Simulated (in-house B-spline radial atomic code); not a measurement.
Successive ionisation energies of uranium; each step leads to the configuration of the next row (after the last: [Ar] 3d6). NIST's values go from ground level to ground level; the uncertainty of those that are theory runs from under 0.1 % in few-electron ions to several per cent in heavy many-electron ones. Computed with an all-electron radial atomic-structure program (B-spline basis): non-relativistic Hartree-Fock, average of the configuration, point nuclei.

This level leaves out relativity, spin-orbit splitting included, which matters for heavy ions.

```tsv
ion	configuration	ionisation energy (eV)	tabulated value (eV)	computed minus tabulated (eV)	highest orbital	largest mean radius (bohr)
U54+	[Kr] 4d2	3172.9	3228	-55	4d	0.32737
U55+	[Kr] 4d1	3248.2	3301	-53	4d	0.32612
U56+	[Ar] 3d10 4s2 4p6	3531.8	3602	-70	4p	0.32488
U57+	[Ar] 3d10 4s2 4p5	3603.7	3675	-71	4p	0.32382
U58+	[Ar] 3d10 4s2 4p4	?	?	?	?	?
U59+	[Ar] 3d10 4s2 4p3	3748.9	3827	-78	4p	0.32172
U60+	[Ar] 3d10 4s2 4p2	?	?	?	?	?
U61+	[Ar] 3d10 4s2 4p1	3895.7	4299	-403	4p	0.31966
U62+	[Ar] 3d10 4s2	4073.0	4513	-440	4s	0.31863
U63+	[Ar] 3d10 4s1	4149.3	4598	-449	4s	0.31738
U64+	[Ar] 3d10	7424.9	7393	32	3d	0.16644
U65+	[Ar] 3d9	7593.7	7550	44	3d	0.16578
U66+	[Ar] 3d8	?	?	?	?	?
U67+	[Ar] 3d7	7935.7	7910	26	3d	0.16447
```

(1) Fill in the row of U58+.

(2) Fill in the row of U60+.

(3) Fill in the row of U66+.

(4) Where is the largest jump?

Results:

(1) ionisation energy (eV): 3676.1; tabulated value (eV): 3753; computed minus tabulated (eV): -77; highest orbital: 4p; largest mean radius (bohr): 0.32277.

(2) ionisation energy (eV): 3822.1; tabulated value (eV): 4214; computed minus tabulated (eV): -392; highest orbital: 4p; largest mean radius (bohr): 0.32068.

(3) ionisation energy (eV): 7764.0; tabulated value (eV): 7730; computed minus tabulated (eV): 34; highest orbital: 3d; largest mean radius (bohr): 0.16512.

(4) From U63+ to U64+, by a factor of 1.79 (4149.3 to 7424.9 eV); the highest orbital goes from 4s to 3d.

Cost: 15 timed runs behind this needed 0.03 to 0.07 s of wall time each (median 0.06 s), on one thread (processor not recorded).
